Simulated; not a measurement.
Program: an electronic-structure code.

Input:

```yaml
crystal:
  periodic: [false, false, false]
  atoms:
    - { symbol: Ge, position_ang: [0.520262, -0.31115, -0.292417] }
    - { symbol: Cl, position_ang: [0.116814, 0.352703, 1.731843] }
    - { symbol: O, position_ang: [2.189316, -0.810652, -0.361757] }
    - { symbol: H, position_ang: [2.854981, -0.178986, -0.129038] }
    - { symbol: Cl, position_ang: [0.305997, 1.449836, -1.534086] }
    - { symbol: Ge, position_ang: [-0.965404, -2.120813, -0.981342] }
    - { symbol: H, position_ang: [-0.749374, -3.302616, -0.036588] }
    - { symbol: H, position_ang: [-2.400672, -1.60517, -0.887948] }
    - { symbol: H, position_ang: [-0.616165, -2.498963, -2.420638] }
    - { symbol: H, position_ang: [-3.947446, 0.359903, 1.907513] }
    - { symbol: H, position_ang: [-3.205209, 0.424208, 1.962258] }
basis:
  gaussian: { orbitals: def2-SVP }
hamiltonian:
  xc: hf
neb:
  order_check: false
  images: 5
  f_tol: 0.05
  max_iterations: 8
  max_displacement: 0.5
  optimiser: lbfgs
  final_atoms:
    - { symbol: Ge, position: [-0.90013083, 0.3556874, -0.50211642] }
    - { symbol: Cl, position: [1.04675465, -2.30294755, 2.3210195] }
    - { symbol: O, position: [0.39798088, 0.44923706, 0.70543985] }
    - { symbol: H, position: [0.82295658, 1.28760548, 0.82173369] }
    - { symbol: Cl, position: [-0.08728903, 1.20658697, -2.33673572] }
    - { symbol: Ge, position: [-1.44090429, -2.0054151, -0.86780393] }
    - { symbol: H, position: [-2.09104633, -2.58831677, 0.38674949] }
    - { symbol: H, position: [-2.42867948, -2.05269719, -2.03838816] }
    - { symbol: H, position: [-0.15496212, -2.74590428, -1.22655485] }
    - { symbol: H, position: [-2.02563379, 1.30010179, -0.07852637] }
    - { symbol: H, position: [0.96405374, -1.14563781, 1.77298293] }
  initial_path: idpp
```

Launched with:

```bash
$ dft run input.yaml --threads 4 --pin off --max-ram 5120MiB --backend cpu --events-out ev --progress --plain --runs-dir out
```

Question: Does this input run?

Answer: The input was rejected before any iteration.

```
Error: 11 input errors — fix all and re-run
  1. invalid value for `neb.final_atoms`: atom 0 takes position alone, and under basis.gaussian position_ang alone
  2. invalid value for `neb.final_atoms`: atom 1 takes position alone, and under basis.gaussian position_ang alone
  3. invalid value for `neb.final_atoms`: atom 2 takes position alone, and under basis.gaussian position_ang alone
  4. invalid value for `neb.final_atoms`: atom 3 takes position alone, and under basis.gaussian position_ang alone
  5. invalid value for `neb.final_atoms`: atom 4 takes position alone, and under basis.gaussian position_ang alone
  6. invalid value for `neb.final_atoms`: atom 5 takes position alone, and under basis.gaussian position_ang alone
  7. invalid value for `neb.final_atoms`: atom 6 takes position alone, and under basis.gaussian position_ang alone
  8. invalid value for `neb.final_atoms`: atom 7 takes position alone, and under basis.gaussian position_ang alone
  9. invalid value for `neb.final_atoms`: atom 8 takes position alone, and under basis.gaussian position_ang alone
 10. invalid value for `neb.final_atoms`: atom 9 takes position alone, and under basis.gaussian position_ang alone
 11. invalid value for `neb.final_atoms`: atom 10 takes position alone, and under basis.gaussian position_ang alone
```

Time and hardware: the run behind this (11 atoms in its input) lasted 0.03 s of wall time on 4 threads of Arm Neoverse V2. The host was shared with other jobs. The program was a development build.
